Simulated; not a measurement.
The numbers below are computed, except where a source is named.
Excited configurations of Bk+: one electron is placed in a higher orbital outside [Rn] 5f9. The ground configuration is [Rn] 5f9 7s1. Code: a radial shooting solver on a logarithmic mesh with Libxc functionals. Model: scalar-relativistic Kohn-Sham, PBE, spin-unpolarised, spherical densities, finite nucleus; Fermi nuclear charge, rms radius 5.82 fm (estimated from 0.836 A^(1/3) + 0.57 fm). Excitation = E - E(ground); binding = E(ion) - E, where the ion is the core of charge +2; n* = 2/sqrt(2 binding) in atomic units, and the quantum defect is n - n*.

\begin{tabular}{lrrrrr}
outer orbital & excitation (eV) & binding (eV) & quantum defect & eigenvalue (eV) & <r> (bohr) \\ \hline
6d & 2.746 & 9.410 & 3.595 & -5.942 & 3.160 \\
6f & 8.657 & 3.500 & 2.057 & -2.486 & 8.741 \\
7p & 4.179 & 7.978 & 4.388 & -5.973 & 4.940 \\
7d & 7.586 & 4.571 & 3.549 & -3.441 & 7.847 \\
7f & 9.798 & 2.359 & 2.197 & -1.787 & 14.91 \\
\end{tabular}

The Delta-SCF ionisation energy is 12.157 eV (NIST Atomic Spectra Database: 11.9 eV, semi-empirical). Self-interaction in the functional shifts the binding energies and quantum defects, so they are the method's values and not measured ones. Spin polarisation and multiplet splitting are left out, so open shells lie too high by an amount that depends on their filling. Spin-orbit splitting is averaged out at the scalar-relativistic level.

Beside tabulated values, note that spin-unpolarised runs miss the spin-polarisation part of the exchange energy of open shells, and scalar-relativistic runs lack spin-orbit coupling.

Cost: 7 timed runs behind this took 0.22 to 0.34 s of wall time each (median 0.26 s), on one thread (processor not recorded).
